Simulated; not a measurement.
Species: Lr36+. Configuration: [Kr] 4d10 4f14 5s2 5p5 (the NIST ground configuration).

Calculated with a radial shooting solver on a logarithmic mesh with Libxc functionals: scalar-relativistic Kohn-Sham, LB94 model potential, spin-polarised, spherical densities, finite nucleus; open shells are filled with parallel spins first (spin-orbit coupling, left out, can overturn this in heavy ions); Fermi nuclear charge, rms radius 5.95 fm (estimated from 0.836 A^(1/3) + 0.57 fm).

Energy parts (eV):
| part | energy |
|---|---|
| kinetic | 1254179.42 |
| electron-nucleus | -2526049.86 |
| Hartree | 282750.92 |
(The LB94 potential has no energy functional, so no total or exchange-correlation energy is given.)

Orbitals (lengths in bohr, moments of r in powers of bohr; <r^-3> diverges for s and p1/2):
orbital  occ.  eigenvalue (eV)  <r^-3>      <r>
1s up       1        -155415.2       -  0.01141
1s down     1        -155415.2       -  0.01141
2s up       1        -31403.97       -  0.04782
2s down     1        -31403.67       -  0.04782
2p up       3        -25127.42   78600  0.04625
2p down     3        -25127.03   78600  0.04625
3s up       1        -9080.672       -   0.1238
3s down     1        -9080.353       -   0.1238
3p up       3        -7380.278   20010   0.1307
3p down     3        -7379.982   20010   0.1307
3d up       5        -6160.921    1976   0.1196
3d down     5        -6160.680    1976   0.1196
4s up       1        -3283.386       -   0.2639
4s down     1        -3283.083       -   0.2639
4p up       3        -2726.501    5668   0.2886
4p down     3        -2726.348    5665   0.2886
4d up       5        -2259.024   527.2   0.2961
4d down     5        -2258.972   526.9   0.2962
4f up       7        -1800.973   125.2   0.2812
4f down     7        -1800.897   125.2   0.2812
5s up       1        -1567.645       -   0.5019
5s down     1        -1567.523       -   0.5015
5p up       3        -1361.406    1903   0.5518
5p down     2        -1360.762    1911   0.5512

The highest occupied level is 5p down at -1360.8 eV. Summed over all electrons, <r^2> = 5.607 bohr^2, which gives a Langevin (diamagnetic) susceptibility term of -4.44 x 10^-6 cm^3/mol. The electron density at the nucleus is 1.786e+07 e/bohr^3 (large components only). Spin moment in Bohr magnetons: 1. The density falls to 0.001 e/bohr^3 at r = 1.26 bohr. The spin density at the nucleus is -59.00 e/bohr^3 (1s -26.06, 2s 27.37, 3s 12.14, 4s 18.50, 5s -90.95). For comparison, the ionisation energy in NIST's Atomic Spectra Database is 1320 eV (theoretical). In exact Kohn-Sham theory the highest level is minus the ionisation energy, but local and semilocal functionals leave it too shallow, through self-interaction and a potential that decays too fast; potentials with the right tail come closer.

The calculation behind this took 0.26 s of wall time on one thread (processor not recorded).
